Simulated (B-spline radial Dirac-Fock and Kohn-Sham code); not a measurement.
**Two-hole binding energies of Rn³⁵⁺**

System: Rn³⁵⁺, [Kr] 4d10 4f5.

Input file task.json (cfg lists n, l and occupation; rrms is the nuclear radius in fm):

```json
{"items": [{
  "Z": 86,
  "q": 35,
  "cfg": [[1, 0, 2], [2, 0, 2], [2, 1, 6], [3, 0, 2], [3, 1, 6], [3, 2, 10], [4, 0, 2], [4, 1, 6], [4, 2, 10], [4, 3, 5]],
  "A": 222,
  "rrms": 5.6915,
  "do": ["binding", "quiet", "double"]
}]}
```

Run with: `python xray_run.py task.json out`

Model: ΔSCF Dirac-Fock with Breit, self-energy and vacuum polarisation, finite nucleus, configuration average. Program: a radial B-spline solver. U is the two-hole binding energy less the two single-hole energies, the effective repulsion of the holes after relaxation. Each two-hole energy is an average over J within one jj subconfiguration.

```tsv
holes	E(a) (eV)	E(b) (eV)	E(ab) (eV)	U (eV)
1s⁻²	99741.6	99741.6	201316.4	1833.2
1s⁻¹ 2p1/2⁻¹	99741.6	18676.8	119005.1	586.7
1s⁻¹ 3p3/2⁻¹	99741.6	4860.1	104775.6	173.9
2p1/2⁻²	18676.8	18676.8	37770.2	416.6
2p1/2⁻¹ 2p3/2⁻¹	18676.8	15957.9	34981.2	346.5
2p1/2⁻¹ 3s⁻¹	18676.8	5810.6	24645.2	157.7
2s⁻¹ 3p3/2⁻¹	19401.4	4860.1	24410.9	149.5
2s⁻¹ 3d3/2⁻¹	19401.4	4344.1	?	?
2p3/2⁻¹ 3d5/2⁻¹	15957.9	4214.9	20330.7	157.9
3p1/2⁻²	5487.2	5487.2	11106.3	132.0
3p1/2⁻¹ 3p3/2⁻¹	5487.2	4860.1	10464.7	117.5
3p3/2⁻²	4860.1	4860.1	9835.0	114.8
3d3/2⁻¹ 3d5/2⁻¹	4344.1	4214.9	8690.7	131.7
4d3/2⁻¹ 4d5/2⁻¹	1754.4	1719.3	3534.7	60.9
```

Task: Give the missing two-hole energy and U.

Result: E(ab) = 23910.9 eV and U = 165.4 eV.

Values without a named source are computed, but for edge energies of neutral atoms, which are taken from tables.
